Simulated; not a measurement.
Reaction (ligand exchange at the Si–C bond): `NC(N)([SiH3])S` + `NC(N)=O` → `NC(=O)N[SiH3]` + `NC(N)S`

Computed with an electronic-structure code on PBE0-D4/def2-TZVP structures; ΔE is electronic, products minus reactants. CBS: MP2 limit from def2 TZ/QZ plus the TZ coupled-cluster correction, frozen cores. DFT in def2-TZVPP. One conformer a species, not always the lowest.

```json
{"level": "PBE-D4", "ΔE (kJ/mol)": "-61.9"}
{"level": "PBE0-D4", "ΔE (kJ/mol)": "-68.9"}
{"level": "r2SCAN", "ΔE (kJ/mol)": "-71.4"}
{"level": "SCS-MP2/def2-QZVPP", "ΔE (kJ/mol)": "-80.5"}
```

(1) What does CCSD(T)/CBS give? (Estimate.)

Largest T1 diagnostic among the species: 0.014.

Answers

(1) The program gave: -76.2 kJ/mol. The listed levels differ from it by 14.3, 7.3, 4.8, -4.3 kJ/mol.

The D4 term adds +6.4 kJ/mol with B3LYP and +3.4 kJ/mol with PBE0; it sums over pairs of atoms, weighted by their polarisabilities, and B3LYP, whose exchange is more repulsive, gets the larger term. In def2-TZVPP, CCSD(T) changes the Hartree–Fock value by +18.6 kJ/mol (the triples alone add +3.7 kJ/mol) and MP2 changes it by +18.8 kJ/mol. From PBE to PBE0 (25 % exact exchange), in def2-TZVPP and without D4, ΔE moves by −6.6 kJ/mol.

B3LYP here is the variant with VWN-RPA as its local correlation; programs differ in this.

CCSD(T)/CBS has its own doubt, a few kJ/mol and more with outer-core shells, so smaller differences from it don't rank the levels.

Wall-clock times of runs on species here (8 to 13 atoms): PBE-D4/def2-TZVPP single point (4 runs), 1.1 to 3.5 s each; MP2/def2-QZVPP single point (4 runs), 8 to 44 s each; PBE0-D4/def2-TZVP relaxation (4 runs), 11 to 43 s each; CCSD(T)/def2-TZVPP single point (4 runs), 29 s to 5.2 min each. They ran on 2 to 4 threads of Arm Neoverse V1. The hosts were shared, and the program was a development build.
